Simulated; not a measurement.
Species: Nb2+. Configuration: [Ar] 3d10 4s2 4p(1/2: 1, 3/2: 4) 4d(3/2: 4, 5/2: 0) (not the ground configuration). All-electron calculation, Dirac Kohn-Sham, relativistic LDA (MacDonald-Vosko exchange, VWN5 correlation), spin-unpolarised, spherical densities, finite nucleus; Fermi nuclear charge, rms radius 4.324 fm. Program: a radial shooting solver on a logarithmic mesh with Libxc functionals.

Normalised radial functions P(r) = r R(r) (large component), r in bohr:

r           4s1/2    4d3/2    4d5/2
0.001398   0.0441   0.0000   0.0000
0.002102   0.0631   0.0000   0.0000
0.003161   0.0890   0.0000   0.0000
0.004753   0.1224   0.0001   0.0000
0.00709    0.1612   0.0002   0.0001
0.01066    0.2009   0.0005   0.0005
0.01603    0.2252   0.0017   0.0015
0.02411    0.2056   0.0049   0.0045
0.03626    0.1048   0.0139   0.0131
0.05453   -0.0933   0.0368   0.0353
0.082     -0.3160   0.0882   0.0855
0.1223    -0.3544   0.1804   0.1765
0.184     -0.0097   0.3038   0.2996
0.2766     0.4996   0.3710   0.3693
0.416      0.4508   0.2381   0.2419
0.6256    -0.3835  -0.1463  -0.1371
0.9408    -1.0596  -0.5952  -0.5858
1.415     -0.8241  -0.7885  -0.7850
2.111     -0.2802  -0.6290  -0.6322
3.174     -0.0354  -0.3062  -0.3112
4.773     -0.0012  -0.0761  -0.0784

4s1/2: eigenvalue -77.800 eV, 3 radial nodes at r = 0.0460, 0.185, 0.532 bohr, <r> = 1.15 bohr, 90 % of the charge inside 1.67 bohr. 4d3/2: eigenvalue -20.572 eV, 1 radial node at r = 0.548 bohr, <r> = 1.79 bohr, 90 % of the charge inside 2.82 bohr. 4d5/2 (empty): eigenvalue -20.356 eV, 1 radial node at r = 0.552 bohr, <r> = 1.81 bohr, 90 % of the charge inside 2.84 bohr.

The calculation behind this took 0.1 s of wall time on one thread (processor not recorded).
